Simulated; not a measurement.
Spin polarisation of the 6d5 shell in the hassium ion Hs2+. Start: [Rn] 5f14 6d(up 2.5, down 2.5) 7s(up 0.5, down 0.5); electrons of 6d are moved from spin down to spin up, other shells keep equal spins. All-electron calculation, scalar-relativistic Kohn-Sham, SCAN, spin-polarised, spherical densities, finite nucleus; meta-GGA in the generalised Kohn-Sham scheme; Fermi nuclear charge, rms radius of each element as measured or else 0.836 A^(1/3) + 0.57 fm. Program: a radial shooting solver on a logarithmic mesh with Libxc functionals.

| moment (Bohr magnetons) | E - E(0) (eV) | e(6d up) (eV) | e(6d down) (eV) | 7s down minus up (eV) | 5f down minus up (eV) | 6p down minus up (eV) |
|---|---|---|---|---|---|---|
| 0 | 0.000 | -23.380 | -23.380 | 0.000 | 0.000 | 0.000 |
| 1 | -0.132 | -23.627 | -23.092 | 0.641 | 0.146 | 0.367 |
| 2 | -0.540 | -23.852 | -22.745 | 1.274 | 0.292 | 0.771 |
| 3 | -1.249 | -24.073 | -22.324 | 1.890 | 0.435 | 1.258 |
| 4 | -2.306 | -24.313 | -21.803 | 2.452 | 0.572 | 1.920 |

At moment 4 the spin-polarisation energy is -2.306 eV and the 6d exchange splitting 2.509 eV, that is 0.627 eV per Bohr magneton; E = -I m^2/4 would give I = 0.577 eV.

Time and hardware: 5 timed runs behind this took 0.41 to 0.43 s of wall time each (median 0.41 s), on one thread (processor not recorded).
